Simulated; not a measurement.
Species: Cl14+. Configuration: 1s1 2s1 2p1 (not the ground configuration). All-electron calculation, Dirac Kohn-Sham, Wu-Cohen GGA, spin-unpolarised, spherical densities, finite nucleus; open shells fill j = l - 1/2 first; Fermi nuclear charge, rms radius 3.3654 fm. Program: a radial shooting solver on a logarithmic mesh with Libxc functionals.

Normalised radial functions P(r) = r R(r) (large component), r in bohr:

```
   r/bohr * 1s1/2, o 2p3/2 (the largest magnitude, 3.02, reaches the edge; | marks zero, & curves that meet)
 0.005793 o             *
 0.007019 o               *
 0.008505 o                  *
  0.01031 o                     *
  0.01249 |o                        *
  0.01513 |o                            *
  0.01833 |o                                *
  0.02221 | o                                    *
  0.02691 | o                                         *
  0.03261 |  o                                            *
  0.03951 |   o                                              *
  0.04788 |     o                                               *
  0.05801 |       o                                              *
  0.07029 |          o                                          *
  0.08517 |             o                                    *
   0.1032 |                 o                          *
    0.125 |                     o               *
   0.1515 |                         o   *
   0.1836 |                    *       o
   0.2224 |            *                 o
   0.2695 |      *                        o
   0.3266 |  *                          o
   0.3957 |*                       o
   0.4794 *                  o
   0.5809 *            o
   0.7039 *      o
   0.8529 *  o
    1.033 *o
    1.252 &
```

1s1/2: eigenvalue -3613.4 eV, 0 radial nodes, <r> = 0.0887 bohr, 90 % of the charge inside 0.158 bohr. 2p3/2 (empty): eigenvalue -776.43 eV, 0 radial nodes, <r> = 0.317 bohr, 90 % of the charge inside 0.509 bohr.

Timing: the calculation behind this took 0.03 s of wall time on one thread (processor not recorded).
